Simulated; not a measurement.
Reaction (ligand exchange at the Si–C bond): `[NH2][Al]([OH])[CH2][SiH3]` + `SC1CO1` → `[SiH3]SC1CO1` + `[CH3][Al]([NH2])[OH]`

Computed with an electronic-structure code on PBE0-D4/def2-TZVP structures; ΔE is electronic, products minus reactants. CCSD(T)/CBS is the MP2 limit (def2-TZVPP, def2-QZVPP) plus CCSD(T) − MP2 in def2-TZVPP, frozen cores. Functionals use def2-TZVPP. B3LYP here is the variant with VWN-RPA as its local correlation; programs differ in this. One conformer a species, not always the lowest.

`[NH2][Al]([OH])[CH2][SiH3]`:

```xyz
13

N    -1.114    1.639    0.759
Al   -1.041    0.322   -0.416
O    -1.952    0.358   -1.849
C     0.106   -1.212   -0.100
Si    1.864   -0.775    0.326
H    -1.679    2.469    0.696
H    -0.558    1.664    1.599
H    -2.524    1.075   -2.113
H     0.091   -1.850   -0.989
H    -0.309   -1.800    0.727
H     2.479    0.050   -0.752
H     1.906    0.028    1.582
H     2.730   -1.970    0.530
```

`SC1CO1`:

```xyz
8

S     1.347    1.293    0.530
C     0.108    0.022    0.659
C    -0.497   -0.664   -0.473
O    -1.220    0.301    0.286
H     1.106    1.603   -0.754
H     0.222   -0.508    1.603
H    -0.839   -1.691   -0.371
H    -0.226   -0.356   -1.480
```

`[SiH3]SC1CO1`:

Cartesian coordinates in Å:
```
Si 1.949 -0.796 -0.430
S -0.124 -1.290 -0.264
C -0.697 0.235 0.477
C -2.037 0.716 0.163
O -0.880 1.362 -0.347
H 2.624 -2.052 -0.839
H 2.460 -0.338 0.889
H 2.189 0.265 -1.438
H -0.265 0.449 1.452
H -2.594 1.275 0.910
H -2.625 0.174 -0.572
```

`[CH3][Al]([NH2])[OH]`:

Cartesian coordinates in Å:
```
C -0.745 0.436 1.412
Al 0.363 0.016 -0.125
N -0.317 -0.691 -1.599
O 2.029 0.343 -0.024
H -0.628 1.483 1.705
H -0.457 -0.167 2.278
H -1.806 0.257 1.221
H -1.293 -0.905 -1.720
H 0.193 -0.939 -2.431
H 2.660 0.168 -0.718
```

```
             level  ΔE (kJ/mol)  difference from CCSD(T)/CBS
            PBE-D4        -50.3                         -1.9
         r2SCAN-D4        -49.8                         -1.4
           PBE0-D4        -49.5                         -1.1
          B3LYP-D4        -49.8                         -1.4
           ωB97X-V        -47.5                          0.9
           ωB97M-V        -47.0                          1.4
            B2PLYP        -49.7                         -1.3
               PBE        -50.4                         -2.0
            r2SCAN        -50.0                         -1.6
              PBE0        -49.7                         -1.3
             B3LYP        -49.9                         -1.5
     HF/def2-TZVPP        -49.1                         -0.7
    MP2/def2-TZVPP        -49.4                         -1.0
SCS-MP2/def2-TZVPP        -47.8                          0.6
   CCSD/def2-TZVPP        -45.0                          3.4
CCSD(T)/def2-TZVPP        -45.5                          2.9
     HF/def2-QZVPP        -49.1                         -0.7
    MP2/def2-QZVPP        -51.1                         -2.7
SCS-MP2/def2-QZVPP        -49.5                         -1.1
      HF/CBS(def2)        -49.1                         -0.7
     MP2/CBS(def2)        -52.3                         -3.9
    CCSD/CBS(def2)        -48.0                          0.4
       CCSD(T)/CBS        -48.4                            0
```

Largest T1 diagnostic among the species: 0.012.

CCSD(T)/CBS has its own doubt, a few kJ/mol and more with outer-core shells, so smaller differences from it don't rank the levels.

Wall-clock times of runs on species here (8 to 13 atoms): PBE-D4/def2-TZVPP single point (4 runs), 1 to 3.2 s each; B3LYP-D4/def2-TZVPP single point (4 runs), 1.8 to 6.5 s each; wB97X-V/def2-TZVPP single point (4 runs), 2.6 to 11 s each; wB97M-V/def2-TZVPP single point (4 runs), 3.7 to 16 s each; PBE0-D4/def2-TZVP relaxation (4 runs), 16 to 36 s each; PBE0-D4/def2-TZVP vibrational analysis (3 runs), 99 s to 3.4 min each. They ran on 2 to 4 threads of AMD EPYC 9R45 or Arm Neoverse V1 (where recorded). Some hosts were shared, and the program was a development build.
